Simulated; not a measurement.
Q: These are the eigenvalues of the occupied orbitals of an atom or ion with whole-number occupations (hartree). Calculated with a radial shooting solver on a logarithmic mesh with Libxc functionals: scalar-relativistic Kohn-Sham, TASK exchange with Perdew-Wang LDA correlation, spin-polarised, spherical densities, finite nucleus; meta-GGA in the generalised Kohn-Sham scheme; Fermi nuclear charge, rms radius of each element as measured or else 0.836 A^(1/3) + 0.57 fm.

| orbital | eigenvalue |
|---|---|
| 1s down | -4153.780 |
| 1s up | -4153.780 |
| 2s up | -775.1189 |
| 2s down | -775.1184 |
| 2p up | -646.7632 |
| 2p down | -646.7628 |
| 3s up | -195.5932 |
| 3s down | -195.5848 |
| 3p up | -159.7560 |
| 3p down | -159.7472 |
| 3d up | -127.9349 |
| 3d down | -127.9278 |
| 4s up | -49.81424 |
| 4s down | -49.80878 |
| 4p up | -38.04821 |
| 4p down | -38.04380 |
| 4d up | -25.94384 |
| 4d down | -25.93880 |
| 4f up | -13.02377 |
| 4f down | -13.01502 |
| 5s up | -11.10855 |
| 5s down | -11.08269 |
| 5p up | -7.47249 |
| 5p down | -7.43505 |
| 5d up | -3.55844 |
| 5d down | -3.50498 |
| 6s up | -1.80662 |
| 6s down | -1.74072 |
| 6p up | -0.91114 |
| 6p down | -0.84126 |
| 7s up | -0.18145 |
| 7s down | -0.13621 |
| 6d up | -0.09606 |
| 5f up | -0.09157 |

Which element is it, and in what charge state? The configuration may be excited. Open shells, if any, are filled with parallel spins first.

A: Z = 91, protactinium, charge 0: Pa in [Rn] 5f2 6d1 7s2. The list shows which subshells hold electrons but not how many an open one holds; the 1s level, -4153.8 hartree, gives Z - s = 91.1 by -(Z - s)^2/2, which with screening and relativity narrows Z to a few neighbours, and the depths of the outer levels then fix element, charge and occupations together.

Cost: the calculation behind this needed 0.42 s (wall time) on one thread (processor not recorded).
